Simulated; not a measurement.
Born–Oppenheimer molecular dynamics of BClFH2N (6 atoms, charge 0, multiplicity 1). It starts from a relaxed structure.

These are results of RKS PBE/def2-SVP, not measurements.

```json
{
 "ensemble": "NVE (velocity Verlet)",
 "time step": "0.5 fs",
 "steps asked": "100",
 "starting velocities drawn for": "300 K",
 "seed": "168423"
}
```

First frame:

```xyz
6
Properties=species:S:1:pos:R:3
B -0.049 -0.038 -0.059
F 0.000 -0.435 1.221
Cl 1.473 0.433 -0.856
N -1.267 0.004 -0.748
H -2.146 -0.263 -0.304
H -1.345 0.299 -1.719
```

Task: What does the run give?

Result: All steps were run.

| Property | Result |
| --- | --- |
| steps done | 100 |
| time covered | 50 fs |
| mean temperature over the second half | 165 K |
| spread of the potential energy over the second half | 2.3 meV per atom |
| mean potential energy of the second half above the start | 11.7 meV per atom |

The conserved energy stayed within 0.034 meV per atom of its start (net change 0.027 meV per atom), so the integration is sound. A run of 0.05 ps of so small a system gives no equilibrium averages.

Task: What happens to the structure?

Result: The same pairs are bonded in the first frame and the last. Pairs count as bonded within 1.25 times the sum of covalent radii (0.12 Å more for H–H). Another seed would give other details.

Task: How do temperature and energy run in time?

Result: 
| time (fs) | T (K) | potential energy less start (eV) | conserved less start (meV/atom) |
| --- | --- | --- | --- |
| 0 | 300 | 0.000 | 0.00 |
| 2.5 | 261 | 0.020 | 0.01 |
| 5 | 175 | 0.065 | 0.02 |
| 7.5 | 112 | 0.097 | 0.03 |
| 10 | 104 | 0.101 | 0.02 |
| 12.5 | 110 | 0.099 | 0.01 |
| 15 | 86 | 0.111 | 0.02 |
| 17.5 | 63 | 0.123 | 0.03 |
| 20 | 90 | 0.109 | 0.03 |
| 22.5 | 161 | 0.072 | 0.01 |
| 25 | 210 | 0.047 | 0.01 |
| 27.5 | 215 | 0.044 | 0.01 |
| 30 | 185 | 0.060 | 0.02 |
| 32.5 | 152 | 0.076 | 0.02 |
| 35 | 136 | 0.085 | 0.03 |
| 37.5 | 152 | 0.076 | 0.02 |
| 40 | 171 | 0.067 | 0.02 |
| 42.5 | 174 | 0.065 | 0.01 |
| 45 | 153 | 0.076 | 0.02 |
| 47.5 | 133 | 0.086 | 0.02 |
| 50 | 138 | 0.084 | 0.03 |

The run took 4.4 min on 1 thread of AMD EPYC 7R43 64-Core Processor (Zen 3), with other jobs on the host, peak memory 0.13 GiB.
